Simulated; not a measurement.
Calculated with an electronic-structure code (gas phase, PBE0-D4/def2-TZVP geometries, no zero-point term in ΔE). CCSD(T)/CBS is the MP2 limit (def2-TZVPP, def2-QZVPP) plus CCSD(T) − MP2 in def2-TZVPP, frozen cores. DFT in def2-TZVPP. B3LYP here is the variant with VWN-RPA as its local correlation; programs differ in this. Each species was taken in one conformer, which may not be the lowest.

`C[SiH](S)O[SiH3]` → `O[SiH3]` + `C[Si]S`  (silylene formation by 1,1-elimination)

```tsv
level	ΔE (kJ/mol)	difference from CCSD(T)/CBS
PBE-D4	272.0	-20.8
r2SCAN-D4	301.7	8.9
PBE0-D4	291.6	-1.2
B3LYP-D4	287.2	-5.6
B2PLYP	283.8	-9.0
PBE0	280.4	-12.4
HF/def2-TZVPP	298.1	5.3
MP2/def2-TZVPP	304.4	11.6
SCS-MP2/def2-TZVPP	298.3	5.5
CCSD/def2-TZVPP	290.2	-2.6
CCSD(T)/def2-TZVPP	288.7	-4.1
HF/def2-QZVPP	299.9	7.1
MP2/def2-QZVPP	307.4	14.6
HF/CBS(def2)	300.1	7.3
MP2/CBS(def2)	308.5	15.7
CCSD/CBS(def2)	294.3	1.5
CCSD(T)/CBS	292.8	0
```

Largest T1 diagnostic among the species: 0.014.

From PBE to PBE0 (25 % exact exchange), in def2-TZVPP and without D4, ΔE moves by +20.8 kJ/mol. The D4 term adds +19.5 kJ/mol with B3LYP and +11.2 kJ/mol with PBE0; it sums over pairs of atoms, weighted by their polarisabilities, and B3LYP, whose exchange is more repulsive, gets the larger term.

CCSD(T)/CBS has its own doubt, a few kJ/mol and more with outer-core shells, so smaller differences from it don't rank the levels.

Wall-clock times of runs on species here (6 to 13 atoms): PBE-D4/def2-TZVPP single point (3 runs), 1.1 to 4.2 s each on 2 to 4 threads; PBE0-D4/def2-TZVP vibrational analysis (2 runs), 22 to 64 s each on 2 threads. The processor was Arm Neoverse V1 (where recorded). Some hosts were shared, and the program was a development build.
